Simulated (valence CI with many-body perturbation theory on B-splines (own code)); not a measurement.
## Fm XCVI: what the settings do

Computed by relativistic CI+MBPT: three valence electrons over a frozen Dirac-Fock core [He], radial functions for each j: 6 s, 6 p, 5 d, 3 f, 1 g, with the one-electron correlation potential Σ1 (screened to all orders), the two-electron term Σ2, the three-electron term Σ3, Breit, model QED; selected single and double excitations, second order for the rest, scaled by the run's own slope (own B-spline code, finite nucleus).

The last digits are not significant, and no measured levels were compared; by estimate large intervals hold to a few tenths of a per cent, small ones and those within an open d or f shell to about a per cent.

The reference run has the lowest level (2s^2 2p1/2) J=1/2 and an ionisation energy of 39100.8 eV. Its largest variational space holds 3115 state functions.

Levels are named by their leading jj configuration (3d3/2^4 stands for four electrons in 3d with j = 3/2), which in mixed levels can hold well under half, so a name can repeat and another be missing. Letters in brackets count levels of one name in rising energy.

Changed runs:
A. screening of Σ1 on → off
B. natural orbitals for correlation on → off; cutoff of virtual states (hartree) 20000 → 64080
C. QED terms on → off; logarithmic knot step 0.27 → 0.4
D. highest l in the core sums 6 → 2 (bad on purpose)

Excitation energies of the reference run in × 10³ cm⁻¹, and shifts in cm⁻¹:

```csv
Level,Reference,A,B,C,D
(2s 2p1/2^2) J=1/2,3796.9,-2.1,+2444,+439516,-778
(2s^2 2p3/2) J=3/2,50111,+1.2,-6988,-2695,+403
(2s 2p1/2 2p3/2) J=3/2 [a],52775,-0.9,-9474,+430843,-359
(2s 2p1/2 2p3/2) J=5/2,53109,-0.9,-8783,+430566,-359
(2s 2p1/2 2p3/2) J=3/2 [b],54093,-0.9,-4744,+431554,-359
(2s 2p1/2 2p3/2) J=1/2,54113,-0.9,-5794,+431586,-359
(2p1/2^2 2p3/2) J=3/2,57943,-3.0,-1698,+863863,-1122
(2s 2p3/2^2) J=5/2,103058,+0.4,-13881,+422140,+59
(2s 2p3/2^2) J=1/2,104433,+0.4,-8261,+423022,+59
(2s 2p3/2^2) J=3/2,104442,+0.4,-8984,+423297,+59
(2p1/2 2p3/2^2) J=3/2,107393,-1.8,-11742,+864631,-719
(2p1/2 2p3/2^2) J=5/2,107533,-1.8,-9697,+864521,-718
Ionisation energy (eV),39100.8,-0.0006,-2.0,+11.0,+0.096
```

Time and hardware: 5 timed runs behind this took 3.3 to 4.1 s of wall time each (median 3.5 s), on one thread of Intel Xeon 6975P-C (Granite Rapids). The hosts were shared, so the times are rough.
